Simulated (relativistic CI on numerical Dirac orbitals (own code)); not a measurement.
Energy levels of Hs⁷⁸⁺

Calculated at this level of theory: Dirac-Coulomb-Breit CI, orbitals from a KLI potential per configuration, a model potential for QED, unscaled Slater integrals (own radial code, finite nucleus).

Configurations in the expansion (outside the closed core [Ar]): 3d10 4s2, 3d10 4s 4p, 3d10 4p2, 3d10 4s 4d, 3d10 4s 4f, 3d10 4d2, 3d10 4f2, 3d10 4p 4d, 3d10 4p 4f, 3d10 4d 4f, 3d10 4s 5s, 3d10 4s 5p, 3d10 4s 5d, 3d10 4s 5f, 3d10 4s 5g, 3d10 4s 6s, 3d9 4s2 4p, 3d10 4s 6p, 3d10 4s 6d, 3d10 4s 6f, 3d9 4s2 4d, 3d10 4s 7s, 3d9 4s2 4f, 3d9 4s2 5s, 3d9 4s2 5p, 3d9 4s2 5d. Double excitations out of closed p, d and f shells are left out; levels of such configurations are missing from the list, as are those of other unlisted configurations, and high levels can miss mixing partners. These lack a partner that the ground configuration has and come out too high: 3d9 4s2 4p, 3d9 4s2 4d, 3d9 4s2 4f, 3d9 4s2 5s, 3d9 4s2 5p.

| No. | Configuration | Term | J | E (10³ cm⁻¹) | % | Next component (%) | jj configuration (%) |
| --- | --- | --- | --- | --- | --- | --- | --- |
| 1 | 3d10 4s2 | 1S | 0 | 0.0 | 100 |  | closed (100) |
| 2 | 3d10 4s 4p | 3P° | 0 | 1422.4 | 100 |  | 4s 4p1/2 (100) |
| 3 | 3d10 4s 4p | 3P° | 1 | 1539.7 | 69 | 31 1P° | 4s 4p1/2 (100) |
| 4 | 3d10 4p2 | 3P | 0 | 3223.8 | 67 | 32 1S | 4p1/2^2 (100) |
| 5 | 3d10 4s 4p | 3P° | 2 | 7762.3 | 100 |  | 4s 4p3/2 (100) |
| 6 | 3d10 4s 4p | 1P° | 1 | 7987.2 | 69 | 31 3P° | 4s 4p3/2 (100) |
| 7 | 3d10 4p2 | 3P | 1 | 9456.6 | 100 |  | 4p1/2 4p3/2 (100) |
| 8 | 3d10 4p2 | 1D | 2 | 9472.2 | 63 | 32 3P | 4p1/2 4p3/2 (95) |
| 9 | 3d10 4s 4d | 3D | 1 | 10062.9 | 100 |  | 4s 4d3/2 (100) |
| 10 | 3d10 4s 4d | 3D | 2 | 10141.9 | 66 | 30 1D | 4s 4d3/2 (95) |
| 11 | 3d10 4s 4d | 3D | 3 | 11234.9 | 100 |  | 4s 4d5/2 (100) |
| 12 | 3d10 4s 4d | 1D | 2 | 11351.0 | 66 | 33 3D | 4s 4d5/2 (98) |
| 13 | 3d10 4p 4d | 3F° | 2 | 11557.1 | 75 | 20 1D° | 4p1/2 4d3/2 (100) |
| 14 | 3d10 4p 4d | 3D° | 1 | 11809.2 | 51 | 32 1P° | 4p1/2 4d3/2 (100) |
| 15 | 3d10 4p 4d | 3P° | 2 | 12869.3 | 48 | 35 3D° | 4p1/2 4d5/2 (100) |
| 16 | 3d10 4p 4d | 3F° | 3 | 12880.3 | 46 | 30 1F° | 4p1/2 4d5/2 (98) |
| 17 | 3d10 4s 4f | 3F° | 2 | 13554.0 | 100 |  | 4s 4f5/2 (100) |
| 18 | 3d10 4s 4f | 3F° | 3 | 13577.7 | 68 | 32 1F° | 4s 4f5/2 (98) |
| 19 | 3d10 4s 4f | 3F° | 4 | 13920.9 | 100 |  | 4s 4f7/2 (100) |
| 20 | 3d10 4s 4f | 1F° | 3 | 13992.6 | 66 | 32 3F° | 4s 4f7/2 (97) |
| 21 | 3d10 4p 4f | 3G | 3 | 15114.9 | 73 | 19 1F | 4p1/2 4f5/2 (100) |
| 22 | 3d10 4p 4f | 3F | 2 | 15207.5 | 45 | 32 1D | 4p1/2 4f5/2 (99) |
| 23 | 3d10 4p 4f | 3D | 3 | 15536.7 | 54 | 30 3F | 4p1/2 4f7/2 (100) |
| 24 | 3d10 4p 4f | 3G | 4 | 15552.4 | 42 | 32 1G | 4p1/2 4f7/2 (100) |
| 25 | 3d10 4p2 | 3P | 2 | 15822.0 | 65 | 34 1D | 4p3/2^2 (99) |
| 26 | 3d10 4p2 | 1S | 0 | 15940.3 | 67 | 33 3P | 4p3/2^2 (100) |
| 27 | 3d10 4p 4d | 3D° | 2 | 17995.7 | 52 | 23 1D° | 4p3/2 4d3/2 (100) |
| 28 | 3d10 4p 4d | 3P° | 0 | 18040.2 | 100 |  | 4p3/2 4d3/2 (100) |
| 29 | 3d10 4p 4d | 3P° | 1 | 18057.6 | 56 | 38 3D° | 4p3/2 4d3/2 (100) |
| 30 | 3d10 4p 4d | 3F° | 3 | 18064.7 | 51 | 37 1F° | 4p3/2 4d3/2 (99) |
| 31 | 3d10 4p 4d | 3F° | 4 | 19070.0 | 100 |  | 4p3/2 4d5/2 (100) |
| 32 | 3d10 4p 4d | 3P° | 2 | 19155.5 | 44 | 44 1D° | 4p3/2 4d5/2 (100) |
| 33 | 3d10 4p 4d | 3D° | 3 | 19300.5 | 66 | 32 1F° | 4p3/2 4d5/2 (99) |
| 34 | 3d10 4p 4d | 1P° | 1 | 19353.3 | 62 | 26 3P° | 4p3/2 4d5/2 (100) |
| 35 | 3d10 4d2 | 3F | 2 | 20228.4 | 70 | 26 1D | 4d3/2^2 (100) |
| 36 | 3d10 4d2 | 3P | 0 | 20364.2 | 64 | 36 1S | 4d3/2^2 (100) |
| 37 | 3d10 4d2 | 3F | 3 | 21331.2 | 70 | 16 3d10 4p 4f 3F | 4d3/2 4d5/2 (70) |
| 38 | 3d10 4d2 | 1G | 4 | 21332.1 | 48 | 22 3d10 4p 4f 3G | 4d3/2 4d5/2 (59) |
| 39 | 3d10 4d2 | 3P | 2 | 21397.1 | 35 | 21 1D | 4d3/2 4d5/2 (73) |
| 40 | 3d10 4d2 | 3P | 1 | 21462.2 | 100 |  | 4d3/2 4d5/2 (100) |
| 41 | 3d10 4p 4f | 3F | 3 | 21485.0 | 31 | 29 3d10 4d2 3F | 4p3/2 4f5/2 (70) |
| 42 | 3d10 4p 4f | 3D | 2 | 21525.8 | 35 | 35 3F | 4p3/2 4f5/2 (74) |
| 43 | 3d10 4p 4f | 3D | 1 | 21532.2 | 100 |  | 4p3/2 4f5/2 (100) |
| 44 | 3d10 4p 4f | 3G | 4 | 21622.1 | 36 | 27 3d10 4d2 1G | 4p3/2 4f5/2 (54) |
| 45 | 3d10 4p 4f | 3G | 5 | 21832.4 | 100 |  | 4p3/2 4f7/2 (100) |
| 46 | 3d10 4p 4f | 3D | 3 | 21843.5 | 42 | 38 1F | 4p3/2 4f7/2 (99) |
| 47 | 3d10 4p 4f | 3F | 4 | 21855.1 | 54 | 36 1G | 4p3/2 4f7/2 (86) |
| 48 | 3d10 4p 4f | 1D | 2 | 21956.5 | 57 | 35 3D | 4p3/2 4f7/2 (97) |
| 49 | 3d10 4d2 | 3F | 4 | 22604.3 | 73 | 24 1G | 4d5/2^2 (96) |
| 50 | 3d10 4d2 | 1D | 2 | 22639.1 | 48 | 44 3P | 4d5/2^2 (98) |
| 51 | 3d10 4d2 | 1S | 0 | 22761.5 | 64 | 36 3P | 4d5/2^2 (99) |
| 52 | 3d10 4s 5s | 3S | 1 | 23346.0 | 100 |  | 4s 5s (100) |
| 53 | 3d10 4s 5s | 1S | 0 | 23451.0 | 100 |  | 4s 5s (100) |
| 54 | 3d10 4d 4f | 3H° | 4 | 23577.9 | 83 | 15 1G° | 4d3/2 4f5/2 (100) |
| 55 | 3d10 4d 4f | 3F° | 2 | 23640.0 | 58 | 33 1D° | 4d3/2 4f5/2 (100) |
| 56 | 3d10 4d 4f | 3G° | 3 | 23745.5 | 72 | 21 1F° | 4d3/2 4f5/2 (99) |
| 57 | 3d10 4d 4f | 3D° | 1 | 23831.8 | 44 | 34 1P° | 4d3/2 4f5/2 (100) |
| 58 | 3d10 4d 4f | 3G° | 4 | 24020.8 | 38 | 30 1G° | 4d3/2 4f7/2 (99) |
| 59 | 3d10 4d 4f | 3F° | 3 | 24067.9 | 50 | 34 3D° | 4d3/2 4f7/2 (98) |
| 60 | 3d10 4d 4f | 3H° | 5 | 24083.7 | 66 | 24 1H° | 4d3/2 4f7/2 (97) |
| 61 | 3d10 4d 4f | 3P° | 2 | 24125.7 | 55 | 32 3D° | 4d3/2 4f7/2 (100) |
| 62 | 3d10 4s 5p | 3P° | 0 | 24163.2 | 100 |  | 4s 5p1/2 (100) |
| 63 | 3d10 4s 5p | 3P° | 1 | 24175.0 | 67 | 33 1P° | 4s 5p1/2 (100) |
| 64 | 3d10 4d 4f | 3G° | 4 | 24835.4 | 58 | 28 1G° | 4d5/2 4f5/2 (99) |
| 65 | 3d10 4d 4f | 3F° | 3 | 24862.4 | 44 | 21 3G° | 4d5/2 4f5/2 (99) |
| 66 | 3d10 4d 4f | 3D° | 2 | 24877.0 | 50 | 31 3F° | 4d5/2 4f5/2 (98) |
| 67 | 3d10 4d 4f | 1H° | 5 | 24930.6 | 45 | 34 3H° | 4d5/2 4f5/2 (94) |
| 68 | 3d10 4d 4f | 3P° | 1 | 24943.9 | 56 | 42 3D° | 4d5/2 4f5/2 (100) |
| 69 | 3d10 4d 4f | 3P° | 0 | 24950.5 | 100 |  | 4d5/2 4f5/2 (100) |
| 70 | 3d10 4d 4f | 3H° | 6 | 25134.1 | 100 |  | 4d5/2 4f7/2 (100) |

Energies count from the lowest computed level; ° marks odd parity. Filled j subshells are mostly left out of the jj labels.

The mean weight of the leading LS term, summed over parents, in these 70 levels is 68 %, and that of the leading jj configuration (from the same eigenvectors) 96 %, so jj coupling describes them better and the LS labels are nominal.

At this charge energies of transitions that change n are usually good to better than 1 %, and those within a shell (Δn = 0) to a few per cent.

LS names give the leading component of a level, which can be under half, so a name can repeat, a term be missing and a line seem to break the LS rules.

Cost: the run behind this needed 1.8 s on one thread of Arm Neoverse V2. The host was shared with other jobs, which can slow a run.
